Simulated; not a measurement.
Values are calculated unless marked as measured or tabulated.
All-electron atom: Mt in [Rn] 5f14 6d7 7s1.75 7p0.25 (fractional occupations, a model configuration). Level of theory: Dirac Kohn-Sham, XLYP, spin-unpolarised, spherical densities, finite nucleus; open shells fill j = l - 1/2 first; Fermi nuclear charge, rms radius 6.02 fm (estimated from 0.836 A^(1/3) + 0.57 fm) (a radial shooting solver on a logarithmic mesh with Libxc functionals).

Normalised radial functions P(r) = r R(r) (large component), r in bohr:

```
   r/bohr * 7p3/2 (the largest magnitude, 0.453, reaches the edge; | marks zero)
 0.002498                             *
 0.003496                             *
 0.004892                             *
 0.006845                             |*
 0.009579                             |*
   0.0134                             | *
  0.01876                             | *
  0.02646                             | *
  0.03702                             | *
  0.05181                             *
   0.0725                          *  |
   0.1014                          *  |
    0.142                             *
   0.1986                             |   *
    0.278                             | *
   0.3921                        *    |
   0.5487                        *    |
   0.7678                             |    *
    1.074                             |         *
    1.503                             |  *
    2.104                  *          |
    2.944      *                      |
     4.12  *                          |
    5.811      *                      |
    8.132              *              |
    11.38                       *     |
    15.92                           * |
```

7p3/2 (empty): eigenvalue -0.995 eV, 5 radial nodes at r = 0.0503, 0.140, 0.310, 0.661, 1.62 bohr, <r> = 5.43 bohr, 90 % of the charge inside 8.51 bohr.

Timing: the run behind this took 0.3 s of wall time on one thread (processor not recorded).
